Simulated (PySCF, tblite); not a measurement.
Isomers of C6H9N3, one GFN2-xTB conformer each. Single-point energies are computed at PBE0/pcSseg-1 (PySCF, gas phase, no added dispersion term), electronic only.

```tsv
SMILES	GFN2-xTB relative energy (kcal/mol)
CCc1cc(C)nnn1	11.3
Cn1ncc(C2CC2)n1	0.0
CC(C)c1cnncn1	3.2
```

Conformers: `[CH3:1][CH2:2][c:3]1[cH:4][c:5]([CH3:6])[n:7][n:8][n:9]1` with C1–C2–C3–C4 -85°; `[CH3:1][n:2]1[n:3][cH:4][c:5]([CH:6]2[CH2:7][CH2:8]2)[n:9]1` with C4–C5–C6–C7 146°; `[CH3:1][CH:2]([CH3:3])[c:4]1[cH:5][n:6][n:7][cH:8][n:9]1` with C1–C2–C4–C5 115°.

Task: What does PBE0/pcSseg-1 give for the same structures?

Result: 
| SMILES | PBE0/pcSseg-1 E (Eh) | PBE0/pcSseg-1 (kcal/mol) | GFN2-xTB (kcal/mol) | point group |
| --- | --- | --- | --- | --- |
| CC(C)c1cnncn1 | -397.75585 | 0.0 | 3.2 | near Cs |
| Cn1ncc(C2CC2)n1 | -397.74555 | 6.5 | 0.0 | Cs |
| CCc1cc(C)nnn1 | -397.73641 | 12.2 | 11.3 | C1 |

GFN2-xTB puts Cn1ncc(C2CC2)n1 lowest instead; measured from each level's own lowest isomer, the values differ by up to 6.5 kcal/mol (Cn1ncc(C2CC2)n1: 0.0 against 6.5). 

Task: Which frontier levels, dipoles and rotational constants go with these structures?

Result: 
```json
{"SMILES": "CC(C)c1cnncn1", "HOMO (eV, PBE0/pcSseg-1)": "-6.77", "LUMO (eV)": "-1.94", "dipole (D)": "3.51", "A, B, C (MHz)": "3629, 1152, 1073"}
{"SMILES": "Cn1ncc(C2CC2)n1", "HOMO (eV, PBE0/pcSseg-1)": "-6.85", "LUMO (eV)": "0.04", "dipole (D)": "0.49", "A, B, C (MHz)": "4169, 1093, 934.3"}
{"SMILES": "CCc1cc(C)nnn1", "HOMO (eV, PBE0/pcSseg-1)": "-6.84", "LUMO (eV)": "-1.64", "dipole (D)": "5.41", "A, B, C (MHz)": "3272, 1187, 942.0"}
```

Task: What happens when harmonic zero-point energies from GFN2-xTB frequencies are added?

Result: 
```
         SMILES  ZPE (kcal/mol)  electronic (kcal/mol)  with ZPE (kcal/mol)
  CC(C)c1cnncn1            90.9                    0.0                  0.0
Cn1ncc(C2CC2)n1            91.7                    6.5                  7.3
  CCc1cc(C)nnn1            90.3                   12.2                 11.5
```

The zero-point energies span 1.4 kcal/mol. The order is unchanged.

Task: As an exercise, what shares would exp(−E/RT) give at 2000 K from these electronic energies alone (no entropy, no degeneracies)?

Result: RT = 3.974 kcal/mol: CC(C)c1cnncn1 80.4 %, Cn1ncc(C2CC2)n1 15.8 %, CCc1cc(C)nnn1 3.7 %.

Wall time of the runs with 18 atoms in the input, where recorded: PBE0/pcSseg-1 NMR shielding in PySCF (3 runs), 55 to 83 s each. They ran on one thread of Arm Neoverse N1 (where recorded). The times give a sense of scale. Some hosts were shared with other jobs.
